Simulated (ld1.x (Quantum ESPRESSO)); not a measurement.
**Configuration tests for Co (ultrasoft)**

ld1.x (Quantum ESPRESSO) 7.5 input, shortened:

```
&input
   title='Co', zed=27., rel=1, dft='PZ', iswitch=3,
   config='[Ar] 3d7 4s2 4p0 4f-2'
 /
 &inputp
   pseudotype=3, tm=.true., lloc=-1, rcloc=1.10,
   nlcc=.true.,
   which_augfun='PSQ', rmatch_augfun_nc=.true.
 /
8
3S  1  0   2.00   0.00  1.05  1.40  0.0
4S  2  0   2.00   0.00  1.05  1.40  0.0
3P  2  1   6.00   0.00  1.15  1.45  0.0
4P  3  1   0.00   0.00  1.15  1.45  0.0
3D  3  2   7.00   0.00  1.15  1.20  0.0
3D  3  2   0.00  -0.20  1.15  1.20  0.0
4F  4  3  -2.00  -0.10  1.25  1.45  0.0
4F  4  3  -2.00   2.60  1.25  1.45  0.0
 &test
   configts(1)='3s2 3p6 3d7 4s2 4p0'
 /
```

Energies are relative to the spin-unpolarised reference configuration 3s2 3p6 3d7 4s2 4p0; without spin polarisation the order of configurations can differ from experiment. Spin-polarised rows fill each open shell by Hund’s rule, majority spin first. Not all tests gave a result: 1 of 9 tests not solved or not reliable. Left out of the table: 3s2 3p6 3d5 4s0 4p0 (solver errors, printed error -2721 eV).

Its overlap operator is not positive definite in a basis up to 400 Ry (lowest eigenvalue p -618.42), so the file is unfit for use: the generalised eigenproblem breaks down once the basis is large enough, and its test numbers describe a broken file.

```
               valence configuration  charge  ΔE all-electron (eV)  error AE − PS (meV)
                 3s2 3p6 3d7 4s1 4p0      +1                 9.296                 -1.6
                 3s2 3p6 3d7 4s0 4p0      +2                26.380                 -5.5
                 3s2 3p6 3d6 4s0 4p0      +3                62.569                  -83
                 3s2 3p5 3d7 4s2 4p0      +1                73.421                  -52
                 3s2 3p6 3d8 4s1 4p0       0                -1.239                  -32
             3s2 3p6 3d7.5 4s1.5 4p0       0                -0.980                  -11
3s2 3p6 3d7 4s2 4p0 (spin-polarised)       0                -1.983                  -44
3s2 3p6 3d7 4s1 4p0 (spin-polarised)      +1                 6.717                  -43
```

These tests converged, but a pseudo level misses the all-electron one widely, so the file describes the atom poorly there or has found another state: 3s2 3p6 3d6 4s0 4p0: empty 4p by 3.4 eV (a node warning on the way).

The ghost test of this file was not conclusive.

The run behind this took 2 s of wall time on one thread (processor not recorded).
